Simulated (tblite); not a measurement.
Species: C₅H₆FNSi.
Atom-mapped SMILES: `[CH3:1][C@@H:2]([F:3])[SiH2:4][C:5]#[C:6][C:7]#[N:8]` (hydrogens: H9, H10, H11 on C1; H12 on C2; H13, H14 on Si4)

The geometry is computed with GFN2-xTB (gas phase).

Some entries are withheld. Bonds in one row agree within 0.01 Å.

```
           coordinate    value
                C1–C2  1.520 Å
                C2–F3        ?
               C2–Si4        ?
               Si4–C5        ?
                C5≡C6  1.213 Å
                C6–C7        ?
                C7≡N8  1.149 Å
C1–H9, C1–H10, C1–H11  1.088 Å
               C2–H12  1.098 Å
              Si4–H13  1.463 Å
              Si4–H14  1.462 Å
             C1–C2–F3        ?
            C1–C2–Si4   114.4°
            F3–C2–Si4        ?
            C2–Si4–C5   104.4°
            Si4–C5–C6        ?
             C5–C6–C7   179.8°
             C6–C7–N8   179.8°
```

Q: Fill in the missing values.

A: 
- C2–F3 = 1.394 Å, drawn single (sp3 C–F carbon to alkyl fluorine); 0.06 Å above the sum of covalent radii, 1.33 Å.
- C2–Si4 = 1.928 Å, drawn single (sp3 C–F carbon to SiH2 silicon); 0.06 Å above the sum of covalent radii, 1.87 Å.
- Si4–C5 = 1.854 Å, drawn single (SiH2 silicon to alkyne carbon); 0.05 Å above the sum of covalent radii, 1.80 Å.
- C6–C7 = 1.364 Å, drawn single (alkyne carbon to nitrile carbon); 0.02 Å below the sum of covalent radii, 1.38 Å.
- C1–C2–F3 = 108.7°, at the sp3 C–F carbon; the outer atoms are 2.370 Å apart.
- F3–C2–Si4 = 107.4°, at the sp3 C–F carbon; the outer atoms are 2.697 Å apart.
- Si4–C5–C6 = 179.2°, at the alkyne carbon; the outer atoms are 3.068 Å apart.

Radii are Cordero's, carbon taken as 0.76, 0.73 or 0.69 Å for four, three, and two or fewer neighbours.

Its GFN2-xTB frequencies are all real (lowest 30 cm⁻¹). One conformer, not necessarily the lowest (C1–C2–Si4–C5 69°). 2 starts were optimised and ended at 0.00 and 0.40 kcal/mol (GFN2-xTB); the lowest of these is shown.

Time: 1.1 s of wall time. Hardware: one thread, Arm Neoverse N1 (aarch64), shared host with 64 logical CPUs at a one-minute load of 58. This is the geometry optimisation.
